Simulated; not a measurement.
Program: an electronic-structure code.

input.yaml

```yaml
crystal:
  periodic: [false, false, false]
  atoms:
    - { symbol: B, position_ang: [-0.049804, -1.091839, 0.054208] }
    - { symbol: O, position_ang: [-0.789488, -0.084678, 0.583228] }
    - { symbol: H, position_ang: [-1.710974, -0.316659, 0.763869] }
    - { symbol: H, position_ang: [1.102977, -0.845784, -0.18995] }
    - { symbol: H, position_ang: [-0.555183, -2.170694, -0.149766] }
    - { symbol: O, position_ang: [-0.019124, 2.613735, 1.119844] }
    - { symbol: Si, position_ang: [0.954388, 2.807553, 2.451872] }
    - { symbol: H, position_ang: [2.256917, 2.079648, 2.325632] }
    - { symbol: H, position_ang: [1.227592, 4.264224, 2.582746] }
    - { symbol: H, position_ang: [0.302901, 2.327044, 3.713351] }
    - { symbol: H, position_ang: [-0.285703, 1.708348, 0.886767] }
basis:
  gaussian: { orbitals: def2-SVP }
hamiltonian:
  xc: b3lyp
neb:
  order_check: false
  images: 7
  f_tol: 0.05
  max_iterations: 8
  optimiser: fire
  climbing: true
  final_atoms:
    - { symbol: B, position_ang: [0.22637133, 0.42323896, 0.39025448] }
    - { symbol: O, position_ang: [-0.95174451, -0.70031183, 1.16474078] }
    - { symbol: H, position_ang: [-1.5867482, -0.96563744, 0.48182018] }
    - { symbol: H, position_ang: [1.27845516, -0.17398271, 0.52276233] }
    - { symbol: H, position_ang: [-0.26156215, 0.4680034, -0.72895324] }
    - { symbol: O, position_ang: [0.00962687, 1.56430896, 1.20027182] }
    - { symbol: Si, position_ang: [1.05637058, 2.4691431, 2.12372739] }
    - { symbol: H, position_ang: [2.03427435, 1.60153949, 2.8510883] }
    - { symbol: H, position_ang: [1.8123176, 3.44622489, 1.28402108] }
    - { symbol: H, position_ang: [0.23941431, 3.22426974, 3.11811936] }
    - { symbol: H, position_ang: [4.57772366, 5.93410143, 7.73394853] }
  initial_path: idpp
```

Launched with:

```bash
$ dft run input.yaml --threads 2 --pin off --max-ram 3072MiB --backend cpu --events-out ev --progress --plain --runs-dir out
```

Is this a sound run?

One atom of the last end point was typed 6 Å (or 6 cell lengths) along each axis away from where it belongs. The program accepted the input, but its numbers aren't properties of this system. It did not converge within its limit.

```
NEB end point (image 0): max|allowed force component| = 2.397e-2 eV/Å (the criterion of neb.relax_end_points is 1.000e-2)
WARN: NEB end point (image 8): max|allowed force component| = 2.582e0 eV/Å (the criterion of neb.relax_end_points is 1.000e-2). That is over neb.f_tol: it is no minimum, so the barrier can be far off. Relax it first
NEB iter   1: max|band force component| = 5.791e0 eV/Å  barrier→ = 9.2097 eV  barrier← = 1.9149 eV  Δτ_max = 0.0924 Å  (1071 SCF iters)
NEB iter   2: max|band force component| = 4.160e0 eV/Å  barrier→ = 8.4950 eV  barrier← = 1.2002 eV  Δτ_max = 0.1535 Å  (344 SCF iters)
NEB iter   3: max|band force component| = 6.460e0 eV/Å  barrier→ = 8.2847 eV  barrier← = 0.9900 eV  Δτ_max = 0.0249 Å  (392 SCF iters)
NEB iter   4: max|band force component| = 4.103e0 eV/Å  barrier→ = 8.0202 eV  barrier← = 0.7254 eV  Δτ_max = 0.0365 Å  (332 SCF iters)
NEB iter   5: max|band force component| = 4.174e0 eV/Å  barrier→ = 7.9276 eV  barrier← = 0.6328 eV  Δτ_max = 0.0178 Å  (321 SCF iters)
NEB iter   6: max|band force component| = 4.182e0 eV/Å  barrier→ = 7.9139 eV  barrier← = 0.6192 eV  Δτ_max = 0.0358 Å  (300 SCF iters)
NEB iter   7: max|band force component| = 4.143e0 eV/Å  barrier→ = 7.8902 eV  barrier← = 0.5955 eV  Δτ_max = 0.0539 Å  (310 SCF iters)
NEB iter   8: max|band force component| = 3.910e0 eV/Å  barrier→ = 7.8614 eV  barrier← = 0.5666 eV  Δτ_max = 0.0712 Å  (313 SCF iters)
Error: NEB band did not converge after 8 iterations: max|band force component| = 3.91e0 eV/Å (threshold 5.0e-2); raise `neb.max_iterations` in a new run, which can start from the last band evaluated (`neb.initial_path`, with `crystal.atoms` and `neb.final_atoms` set to its first and last images), …
```

Timing: the B3LYP/def2-SVP path search behind this (11 atoms in its input) lasted 67 s of wall time on 2 threads of AMD EPYC 9R45 (Zen 5), with a peak memory of 0.21 GiB. The host was shared, and the program was a development build.
